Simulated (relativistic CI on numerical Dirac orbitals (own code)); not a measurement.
# Inner-shell lines of Eu31+

Method of calculation: Dirac-Coulomb-Breit CI, orbitals from a KLI potential per configuration, model QED, unscaled Slater integrals (own radial code, finite nucleus).

Configuration list (outside the closed core 1s2 2p6 3s2 3p6 3d10): 2s2 4s2 4p2, 2s 4s2 4p3, 2s 4s2 4p2 5p, 2s 4s 4p3 5p, 2s 4s 4p4, 2s2 4s 4p3. Levels of other configurations are missing.

The table holds the strongest lines. The upper levels have an inner-shell vacancy. Auger decay, open to those above the ionisation limit, is not computed, and radiative decays to configurations outside the model are missing too. Absolute energies can be off by a few tenths of a per cent, so close lines can change order. LS names give the leading component, which can be well under half, for lower levels too. Brackets number the levels in order of energy.

| E (eV) | Upper | Lower | A (s⁻¹) | gA (s⁻¹) |
| --- | --- | --- | --- | --- |
| 7968.7 | 2s 4s2 4p3 3S°_1 [19] | 2s2 4s2 4p2 3P_2 [4] | 4.34e+13 | 1.30e+14 |
| 7969.9 | 2s 4s2 4p3 3P°_2 [16] | 2s2 4s2 4p2 1D_2 [3] | 2.66e+13 | 1.33e+14 |
| 7971.3 | 2s 4s2 4p3 3S°_1 [17] | 2s2 4s2 4p2 1D_2 [3] | 5.64e+13 | 1.69e+14 |
| 7972.1 | 2s 4s2 4p3 3D°_3 [20] | 2s2 4s2 4p2 3P_2 [4] | 3.77e+13 | 2.64e+14 |
| 7973.3 | 2s 4s2 4p3 1D°_2 [21] | 2s2 4s2 4p2 3P_2 [4] | 2.53e+13 | 1.27e+14 |
| 7973.6 | 2s 4s2 4p3 3P°_2 [16] | 2s2 4s2 4p2 3P_1 [2] | 2.76e+13 | 1.38e+14 |
| 8010.5 | 2s 4s 4p4 5P_3 [26] | 2s2 4s 4p3 5S°_2 [6] | 3.02e+13 | 2.11e+14 |
| 8011.2 | 2s 4s2 4p3 3S°_1 [17] | 2s2 4s2 4p2 3P_0 [1] | 6.66e+13 | 2.00e+14 |
| 8011.2 | 2s 4s2 4p3 3D°_3 [20] | 2s2 4s2 4p2 1D_2 [3] | 2.05e+13 | 1.44e+14 |
| 8011.5 | 2s 4s2 4p3 3S°_1 [19] | 2s2 4s2 4p2 3P_1 [2] | 7.91e+13 | 2.37e+14 |
| 8012.4 | 2s 4s2 4p3 1D°_2 [21] | 2s2 4s2 4p2 1D_2 [3] | 8.18e+13 | 4.09e+14 |
| 8015.1 | 2s 4s 4p4 3P_2 [27] | 2s2 4s 4p3 5S°_2 [6] | 6.64e+13 | 3.32e+14 |
| 8015.5 | 2s 4s2 4p3 3P°_2 [24] | 2s2 4s2 4p2 3P_2 [4] | 5.54e+13 | 2.77e+14 |
| 8016.5 | 2s 4s2 4p3 1P°_1 [25] | 2s2 4s2 4p2 3P_2 [4] | 7.92e+13 | 2.38e+14 |
| 8017.7 | 2s 4s2 4p3 3P°_1 [23] | 2s2 4s2 4p2 1D_2 [3] | 4.28e+13 | 1.28e+14 |
| 8024.6 | 2s 4s 4p4 3S_1 [28] | 2s2 4s 4p3 5S°_2 [6] | 4.63e+13 | 1.39e+14 |
| 8519.5 | 2s 4s 4p3 5p 5P_3 [94] | 2s2 4s 4p3 5S°_2 [6] | 2.48e+13 | 1.74e+14 |
| 8521.6 | 2s 4s2 4p2 5p 3D°_2 [56] | 2s2 4s2 4p2 3P_1 [2] | 2.82e+13 | 1.41e+14 |
| 8521.7 | 2s 4s2 4p2 5p 1F°_3 [61] | 2s2 4s2 4p2 1D_2 [3] | 2.63e+13 | 1.84e+14 |
| 8523.2 | 2s 4s2 4p2 5p 3D°_3 [78] | 2s2 4s2 4p2 3P_2 [4] | 2.17e+13 | 1.52e+14 |

Run time: the run behind this took 0.46 s of wall time on one thread (processor not recorded).
